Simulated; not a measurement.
The numbers below are computed, except where a source is named.
Species: Cm. Configuration: [Rn] 5f7 6d1 7s2.

Level of theory: Dirac Kohn-Sham, PBE, spin-unpolarised, spherical densities, point nucleus; open shells are shared between the two j in proportion to 2j + 1 (a radial shooting solver on a logarithmic mesh with Libxc functionals).

Energy parts (eV):
| part | energy |
|---|---|
| total | -853522.65 |
| kinetic | 1074970.46 |
| electron-nucleus | -2230290.98 |
| Hartree | 315907.99 |
| exchange-correlation | -14110.12 |

Orbitals (lengths in bohr, moments of r in powers of bohr; r(90%) holds 90 % of the orbital's charge):
orbital  occ.  eigenvalue (eV)      <r>      <r^2>       <r^4>  r(90%)
1s1/2       2        -128642.8  0.01278  0.0002309   1.549e-07  0.0238
2s1/2       2        -24422.13  0.05281   0.003379  0.00002057  0.0839
2p1/2       2        -23570.80  0.04253   0.002308  0.00001163  0.0724
2p3/2       4        -18826.19  0.05334   0.003469  0.00002369  0.0868
3s1/2       2        -6250.970   0.1378    0.02191   0.0007309   0.204
3p1/2       2        -5865.970   0.1292    0.01961   0.0006160   0.196
3p3/2       4        -4760.338   0.1486    0.02568    0.001033   0.223
3d3/2       4        -4165.163   0.1278    0.01916   0.0006462   0.199
3d5/2       6        -3946.719   0.1334    0.02076   0.0007470   0.206
4s1/2       2        -1634.782   0.2984     0.1007     0.01452   0.427
4p1/2       2        -1459.522   0.2961    0.09996     0.01464   0.429
4p3/2       4        -1165.077   0.3337     0.1265     0.02327   0.482
4d3/2       4        -890.5743   0.3287     0.1245     0.02380   0.486
4d5/2       6        -837.2999   0.3397     0.1327     0.02696   0.502
4f5/2       6        -475.8965   0.3250     0.1232     0.02668   0.501
4f7/2       8        -461.5126   0.3303     0.1271     0.02832   0.509
5s1/2       2        -372.3762   0.6135     0.4210      0.2478   0.865
5p1/2       2        -302.2597   0.6351     0.4531      0.2921   0.903
5p3/2       4        -228.9547   0.7148     0.5735      0.4687    1.02
5d3/2       4        -126.9544   0.7895     0.7078      0.7531    1.15
5d5/2       6        -116.0145   0.8171     0.7581      0.8661    1.19
6s1/2       2         -55.7192    1.347      2.027       5.912    1.91
6p1/2       2         -35.0142    1.502      2.538       9.635    2.16
6p3/2       4         -23.1441    1.758      3.490       18.61    2.55
5f5/2       3          -7.4152    1.214      1.821       7.603    1.95
5f7/2       4          -6.0207    1.256      1.964       9.234    2.03
7s1/2       2          -4.5362    3.829      16.63       436.6    5.64
6d3/2     0.4          -2.3754    3.045      11.31       270.7    4.91
6d5/2     0.6          -1.8051    3.332      13.66       406.7    5.43

The highest occupied level is 6d5/2 at -1.805 eV. Summed over all electrons, <r^2> = 98.18 bohr^2, which gives a Langevin (diamagnetic) susceptibility term of -77.8 x 10^-6 cm^3/mol. For comparison, the ionisation energy in NIST's Atomic Spectra Database is 5.992 eV (measured). In exact Kohn-Sham theory the highest level is minus the ionisation energy, but local and semilocal functionals leave it too shallow, through self-interaction and a potential that decays too fast; potentials with the right tail come closer.

Beside tabulated values, note that spin-unpolarised runs miss the spin-polarisation part of the exchange energy of open shells.

The run behind this needed 0.26 s (wall time) on one thread (processor not recorded).
